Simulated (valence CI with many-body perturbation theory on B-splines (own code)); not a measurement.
**E1 line list for Ts102+**

Method: valence CI with perturbative core correlation (CI+MBPT): five valence electrons over a frozen Dirac-Fock core [Ne], radial functions for each j: 9 s, 9 p, 8 d, 6 f, 3 g, 1 h, with the one-electron correlation potential Σ1 (screened to all orders), the two-electron term Σ2, the three-electron term Σ3, Breit, model QED; selected single and double excitations, second order for the rest (own B-spline code, finite nucleus).

No measured spectrum was set against this ion. As an estimate, large intervals hold to a few tenths of a per cent, small ones and those within an open d or f shell to about a per cent. Among the levels kept, up to 630 cm⁻¹ of a level comes from second order outside the variational space, and about a tenth of that is noise between levels of different J, which matters for small intervals. The start configuration was taken from a lighter ion of the sequence.

Lines 201 to 222 of 222 in falling wavelength, among levels below 409.33 Ry, chosen from the strongest by gf and those to the six lowest levels. Wavelengths and rates use the calculated energies. Electric multipoles are in the length gauge, E1 and E2 with the static RPA response of the core. Weak lines are less certain than strong ones. Lines between different terms over intervals too small for the method are left out, as are lines whose strength nearly cancels. The highest levels of a list are the least certain.

Levels are named by their leading jj configuration (3d3/2^4 stands for four electrons in 3d with j = 3/2), which in mixed levels can hold well under half, so a name can repeat and another be missing. Letters in brackets count levels of one name in rising energy.

```tsv
λ vac (Å)	Upper	Lower	A (s⁻¹)	S (a.u.)
2.843	(3s^2 3p1/2 3d3/2^2) J=1/2	(3s^2 3p1/2^2 3d3/2) J=3/2	4.33e+14	9.82e-03
2.842	(3s^2 3p1/2 3p3/2 3d3/2) J=3/2 [b]	(3s^2 3p1/2^2 3p3/2) J=3/2	6.94e+14	3.15e-02
2.840	(3s^2 3p1/2 3d3/2 3d5/2) J=3/2 [b]	(3s^2 3p1/2^2 3d5/2) J=5/2	5.37e+14	2.43e-02
2.835	(3s^2 3p1/2 3d3/2^2) J=3/2	(3s^2 3p1/2^2 3d3/2) J=3/2	7.03e+14	3.16e-02
2.549	(3s 3p1/2^2 3p3/2 3d5/2) J=5/2 [a]	(3s^2 3p1/2^2 3d3/2) J=3/2	4.51e+06	2.21e-10
2.537	(3s 3p1/2^2 3p3/2 3d5/2) J=3/2 [a]	(3s^2 3p1/2^2 3d3/2) J=3/2	8.14e+11	2.62e-05
2.518	(3s 3p1/2^2 3p3/2 3d5/2) J=5/2 [b]	(3s^2 3p1/2^2 3d3/2) J=3/2	3.98e+08	1.88e-08
2.516	(3s 3p1/2^2 3p3/2 3d5/2) J=1/2	(3s^2 3p1/2^2 3d3/2) J=3/2	2.05e+11	3.22e-06
2.515	(3s 3p1/2^2 3p3/2 3d5/2) J=3/2 [b]	(3s^2 3p1/2^2 3d3/2) J=3/2	3.98e+10	1.25e-06
2.511	(3s^2 3p1/2 3p3/2 3d5/2) J=3/2 [a]	(3s^2 3p1/2^2 3p3/2) J=3/2	3.83e+11	1.20e-05
2.508	(3s^2 3p1/2 3p3/2 3d5/2) J=5/2 [a]	(3s^2 3p1/2^2 3p3/2) J=3/2	8.32e+10	3.89e-06
2.508	(3s^2 3p1/2 3d3/2 3d5/2) J=5/2 [a]	(3s^2 3p1/2^2 3d3/2) J=3/2	1.50e+09	7.02e-08
2.503	(3s^2 3p1/2 3d3/2 3d5/2) J=3/2 [a]	(3s^2 3p1/2^2 3d3/2) J=3/2	1.75e+11	5.42e-06
2.500	(3s^2 3p1/2 3d3/2 3d5/2) J=1/2	(3s^2 3p1/2^2 3d3/2) J=3/2	5.54e+09	8.53e-08
2.496	(3s^2 3p1/2 3p3/2 3d5/2) J=5/2 [b]	(3s^2 3p1/2^2 3p3/2) J=3/2	2.74e+10	1.26e-06
2.483	(3s^2 3p1/2 3p3/2 3d5/2) J=3/2 [b]	(3s^2 3p1/2^2 3p3/2) J=3/2	2.73e+11	8.24e-06
2.482	(3s^2 3p1/2 3p3/2 3d5/2) J=1/2	(3s^2 3p1/2^2 3p3/2) J=3/2	6.76e+11	1.02e-05
2.468	(3s 3p1/2^2 3d3/2^2) J=3/2	(3s^2 3p1/2^2 3p3/2) J=3/2	2.74e+08	8.12e-09
2.462	(3s^2 3p1/2 3d3/2 3d5/2) J=5/2 [b]	(3s^2 3p1/2^2 3d3/2) J=3/2	2.80e+10	1.24e-06
2.458	(3s 3p1/2^2 3d3/2^2) J=5/2	(3s^2 3p1/2^2 3p3/2) J=3/2	2.92e+11	1.28e-05
2.453	(3s^2 3p1/2 3d3/2 3d5/2) J=3/2 [b]	(3s^2 3p1/2^2 3d3/2) J=3/2	9.18e+10	2.67e-06
2.438	(3s 3p1/2^2 3d3/2^2) J=1/2	(3s^2 3p1/2^2 3p3/2) J=3/2	1.85e+09	2.65e-08
```

Time and hardware: the run behind this took 2.4 min of wall time on one thread of Intel Xeon Platinum 8559C (Emerald Rapids). The host was shared with other jobs.
